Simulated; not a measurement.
Reaction (ligand exchange at the Si–C bond): `C[Si](C)(N)S` + HCl → `C[Si](N)(S)Cl` + CH₄

Computed with an electronic-structure code on PBE0-D4/def2-TZVP structures; ΔE is electronic, products minus reactants. CBS: MP2 limit from def2 TZ/QZ plus the TZ coupled-cluster correction, frozen cores. This one scheme is used for every species. Each species was taken in one conformer, which may not be the lowest.

| species | CCSD/CBS(def2) energy (Eh) |
| --- | --- |
| `C[Si](C)(N)S` | -823.14193 |
| HCl | -460.37334 |
| `C[Si](N)(S)Cl` | -1243.10316 |
| CH₄ | -40.45584 |

Question: Work out ΔE.

Answer: ΔE = (-1243.10316) + (-40.45584) − (-823.14193) − (-460.37334) = -0.04373 Eh = -114.8 kJ/mol. CCSD(T)/CBS gives -114.8 kJ/mol.

Largest T1 diagnostic among the species: 0.010.

In def2-TZVPP, CCSD(T) changes the Hartree–Fock value by +11.6 kJ/mol (the triples alone add +0.0 kJ/mol) and MP2 changes it by +5.5 kJ/mol.

Wall times of runs on species here: CCSD(T)/def2-TZVPP single point (4 runs), 0.25 s to 15 min each. They ran on 2 to 4 threads of Arm Neoverse V1 (where recorded). Some shared hosts; development build.
